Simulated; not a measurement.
Re20+, configuration [Kr] 4d10 4f8 5p1 (not the ground configuration).

All-electron calculation, scalar-relativistic Kohn-Sham, SCAN, spin-polarised, spherical densities, finite nucleus; open shells are filled with parallel spins first (spin-orbit coupling, left out, can overturn this in heavy ions); meta-GGA in the generalised Kohn-Sham scheme; Fermi nuclear charge, rms radius 5.3698 fm. Program: a radial shooting solver on a logarithmic mesh with Libxc functionals.

Energy parts (eV):
| part | energy |
|---|---|
| total | -449852.59 |
| kinetic | 497404.97 |
| electron-nucleus | -1083369.12 |
| Hartree | 144584.31 |
| exchange-correlation | -8472.76 |

Orbitals (lengths in bohr, moments of r in powers of bohr; r(max) is where P^2 peaks):
| orbital | occ. | eigenvalue (eV) | r(max) |
|---|---|---|---|
| 1s up | 1 | -72271.23 | 0.01124 |
| 1s down | 1 | -72271.03 | 0.01124 |
| 2s up | 1 | -13005.56 | 0.06447 |
| 2s down | 1 | -13005.11 | 0.06447 |
| 2p up | 3 | -11415.95 | 0.05303 |
| 2p down | 3 | -11415.50 | 0.05303 |
| 3s up | 1 | -3442.482 | 0.1817 |
| 3s down | 1 | -3436.453 | 0.1816 |
| 3p up | 3 | -2970.781 | 0.1802 |
| 3p down | 3 | -2964.373 | 0.1800 |
| 3d up | 5 | -2434.902 | 0.1471 |
| 3d down | 5 | -2429.583 | 0.1469 |
| 4s up | 1 | -1132.070 | 0.4088 |
| 4s down | 1 | -1120.808 | 0.4090 |
| 4p up | 3 | -972.0463 | 0.4269 |
| 4p down | 3 | -961.1107 | 0.4273 |
| 4d up | 5 | -771.4801 | 0.4325 |
| 4d down | 5 | -760.2455 | 0.4331 |
| 4f up | 7 | -549.7676 | 0.3883 |
| 4f down | 1 | -537.2193 | 0.3897 |
| 5p up | 1 | -451.6060 | 0.8910 |

The highest occupied level is 5p up at -451.61 eV. Spin moment in Bohr magnetons: 7. The density falls to 0.001 e/bohr^3 at r = 1.73 bohr. The electron density at the nucleus is 1.647e+06 e/bohr^3 (large components only). Summed over all electrons, <r^2> = 8.223 bohr^2, which gives a Langevin (diamagnetic) susceptibility term of -6.51 x 10^-6 cm^3/mol. The spin density at the nucleus is -30.71 e/bohr^3 (1s -1.52, 2s -6.85, 3s -71.23, 4s 48.89).

Empty levels of this run are not shown, since the potential may be unsettled where no density lies.

Cost: the run behind this needed 0.25 s (wall time) on one thread (processor not recorded).
